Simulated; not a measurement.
The numbers below are computed, except where a source is named.
Md70+, 31 electrons, occupied as [Ar] 3d10 4s2 4p1. Code: a radial shooting solver on a logarithmic mesh with Libxc functionals. Model: Dirac Kohn-Sham, PBE, spin-unpolarised, spherical densities, finite nucleus; open shells fill j = l - 1/2 first; Fermi nuclear charge, rms radius 5.89 fm (estimated from 0.836 A^(1/3) + 0.57 fm).

Unscreened Slater integrals over Kohn-Sham orbitals (cm^-1). Large and small components are both included. Empty in this configuration: 4p3/2.

| integral | value |
|---|---|
| F0(4p1/2,4p1/2) | 814660 |
| F0(4p1/2,4s1/2) | 803390 |
| G1(4p1/2,4s1/2) | 522960 |
| F0(4p1/2,3d5/2) | 1006600 |
| G3(4p1/2,3d5/2) | 106820 |
| F0(4p1/2,3d3/2) | 1017200 |
| G1(4p1/2,3d3/2) | 104520 |
| F0(4p1/2,4p3/2) | 768470 |
| G2(4p1/2,4p3/2) | 358590 |
| F0(4s1/2,4s1/2) | 793640 |
| F0(4s1/2,3d5/2) | 982730 |
| G2(4s1/2,3d5/2) | 100880 |
| F0(4s1/2,3d3/2) | 992160 |
| G2(4s1/2,3d3/2) | 98096 |
| F0(4s1/2,4p3/2) | 760060 |
| G1(4s1/2,4p3/2) | 486580 |
| F0(3d5/2,3d5/2) | 1633800 |
| F2(3d5/2,3d5/2) | 842500 |
| F4(3d5/2,3d5/2) | 544480 |
| F0(3d5/2,3d3/2) | 1670500 |
| F2(3d5/2,3d3/2) | 852910 |
| G2(3d5/2,3d3/2) | 820810 |
| G4(3d5/2,3d3/2) | 529980 |
| F0(3d5/2,4p3/2) | 925380 |
| F2(3d5/2,4p3/2) | 276390 |
| G1(3d5/2,4p3/2) | 87511 |
| G3(3d5/2,4p3/2) | 89943 |
| F0(3d3/2,3d3/2) | 1711000 |
| F2(3d3/2,3d3/2) | 867700 |
| F0(3d3/2,4p3/2) | 934290 |
| F2(3d3/2,4p3/2) | 268810 |
| G1(3d3/2,4p3/2) | 87204 |
| G3(3d3/2,4p3/2) | 87272 |
| F0(4p3/2,4p3/2) | 732220 |
| F2(4p3/2,4p3/2) | 374100 |

The run behind this took 0.07 s of wall time on one thread (processor not recorded).
